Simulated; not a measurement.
Start from `[OH][Ga]([OH])[OH]` and change one atom or group to get `[OH][Ga]([OH])[CH2]F`.

PBE0-D4/def2-TZVP geometries, multiplicity 1. Each molecule was computed in one conformer, which needn't be the lowest.

Scalar relativity is left out up to krypton.

```json
{"property": "HOMO energy (B3LYP/def2-TZVPP) / eV", "`[OH][Ga]([OH])[OH]`": "-8.68"}
{"property": "LUMO energy (PBE/def2-TZVPP) / eV", "`[OH][Ga]([OH])[OH]`": "-1.84"}
{"property": "HOMO–LUMO gap (ωB97M-V/def2-TZVPP) / eV", "`[OH][Ga]([OH])[OH]`": "12.32"}
{"property": "HOMO–LUMO gap (PBE/def2-TZVPP) / eV", "`[OH][Ga]([OH])[OH]`": "5.38"}
{"property": "HOMO–LUMO gap (B3LYP/def2-TZVPP) / eV", "`[OH][Ga]([OH])[OH]`": "7.40"}
{"property": "HOMO energy (PBE/def2-TZVPP) / eV", "`[OH][Ga]([OH])[OH]`": "-7.22"}
```

Q: What does the change do to each property? (Best estimate.)

A: the program gave:
```
                               property  `[OH][Ga]([OH])[CH2]F`  shift
    HOMO energy (B3LYP/def2-TZVPP) / eV                   -8.18   0.50
      LUMO energy (PBE/def2-TZVPP) / eV                   -1.27   0.57
HOMO–LUMO gap (ωB97M-V/def2-TZVPP) / eV                   12.01  -0.31
    HOMO–LUMO gap (PBE/def2-TZVPP) / eV                    5.64   0.26
  HOMO–LUMO gap (B3LYP/def2-TZVPP) / eV                    7.44   0.04
      HOMO energy (PBE/def2-TZVPP) / eV                   -6.92   0.30
```

B3LYP here is the variant with VWN-RPA as its local correlation; programs differ in this.

Positive LUMOs are unbound, so they and the gaps depend on the basis.

Wall times of runs on species here (7 to 9 atoms): PBE0-D4/def2-TZVPP single point (2 runs), 2.3 to 2.4 s each on 2 to 4 threads; B97M-V/def2-TZVPP single point, 6 s on 2 threads; PBE0-D4/def2-TZVP relaxation (2 runs), 17 to 20 s each on 2 to 4 threads; PBE0-D4/def2-TZVP vibrational analysis, 92 s on 2 threads. They ran on AMD EPYC 7R13 or Arm Neoverse V2. The hosts were shared, so the times are rough. The program was a development build.
